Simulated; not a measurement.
Problem. These are the eigenvalues of the occupied orbitals of an atom or ion with whole-number occupations (eV). Method: Dirac Kohn-Sham, PBE, spin-unpolarised, spherical densities, point nucleus; computed with a radial shooting solver on a logarithmic mesh with Libxc functionals.

| orbital | eigenvalue |
|---|---|
| 1s1/2 | -153910.6 |
| 2s1/2 | -30116.64 |
| 2p1/2 | -29116.95 |
| 2p3/2 | -22270.98 |
| 3s1/2 | -7910.454 |
| 3p1/2 | -7461.676 |
| 3p3/2 | -5837.819 |
| 3d3/2 | -5171.355 |
| 3d5/2 | -4867.975 |
| 4s1/2 | -2188.763 |
| 4p1/2 | -1981.203 |
| 4p3/2 | -1534.415 |
| 4d3/2 | -1218.937 |
| 4d5/2 | -1141.334 |
| 4f5/2 | -725.7932 |
| 4f7/2 | -703.8512 |
| 5s1/2 | -560.6952 |
| 5p1/2 | -473.8678 |
| 5p3/2 | -354.6049 |
| 5d3/2 | -230.2158 |
| 5d5/2 | -212.6087 |
| 6s1/2 | -126.4647 |
| 6p1/2 | -98.3973 |
| 6p3/2 | -76.1207 |
| 5f5/2 | -72.2465 |
| 5f7/2 | -69.2127 |
| 7s1/2 | -40.1254 |

Which element is it, and in what charge state? The configuration may be excited. Open shells, if any, are shared by 2j + 1.

Solution. Z = 103, lawrencium, charge +4: Lr4+ in [Rn] 5f11 7s2. The list shows which subshells hold electrons but not how many an open one holds; the 1s level, -5656.1 hartree, gives Z - s = 106.4 by -(Z - s)^2/2, which with screening and relativity narrows Z to a few neighbours, and the depths of the outer levels then fix element, charge and occupations together.

Cost: the run behind this needed 0.29 s of wall time on one thread (processor not recorded).
